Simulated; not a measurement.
Reactions of `[F][Hf]([F])([SH])[Cl]`.

Isolated molecules relaxed with PBE0-D4/def2-TZVP; ΔE leaves out vibrations. CBS: MP2 limit from def2 TZ/QZ plus the TZ coupled-cluster correction, frozen cores. This one scheme is used for every species. Elements past krypton have def2 core potentials. For Br, Ge, Hf outer-core shells are correlated without core-valence functions, which leaves a few kJ/mol of doubt a bond. Scalar relativity is left out up to krypton. One conformer a species, not always the lowest.

| reaction | CCSD(T)/def2-SVP (kcal/mol) | CCSD(T)/CBS(def2) (kcal/mol) |
| --- | --- | --- |
| `[F][Hf]([F])([SH])[Cl]` + H–F → `[F][Hf]([F])([F])[SH]` + HCl | -7.4 | -2.9 |
| `[F][Hf]([F])([SH])[Cl]` + H₂O → `[OH][Hf]([F])([SH])[Cl]` + H–F | 8.7 | 8.6 |
| `[F][Hf]([F])([SH])[Cl]` + HCl → `[F][Hf]([F])([Cl])[Cl]` + H₂S | -18.0 | -16.2 |
| `[F][Hf]([F])([SH])[Cl]` + NH₃ → `[NH2][Hf]([F])([F])[Cl]` + H₂S | 1.7 | 5.1 |
| `[F][Hf]([F])([SH])[Cl]` + `[SH][GeH]([Cl])[Cl]` → `[F][Hf]([F])([SH])[SH]` + `[Cl][GeH]([Cl])[Cl]` | 11.4 | 11.2 |
| `[F][Hf]([F])([SH])[Cl]` + HBr → `[F][Hf]([F])([Cl])[Br]` + H₂S | -16.5 | -16.5 |
| `[F][Hf]([F])([SH])[Cl]` + `C=NCO` → `[OH][Hf]([F])([SH])[Cl]` + `C=NCF` | 6.0 | 6.4 |

Largest T1 diagnostic: 0.016, for `[F][Hf]([F])([F])[SH]`.

Wall-clock times of runs on species here: PBE0-D4/def2-TZVP vibrational analysis (17 runs), 0.8 s to 2.7 min each. They ran on 2 to 4 threads of various AMD EPYC, Arm Neoverse and Intel Xeon processors (where recorded), plus one NVIDIA H100 GPU for 2 of the runs. Some shared hosts and GPUs; development build.
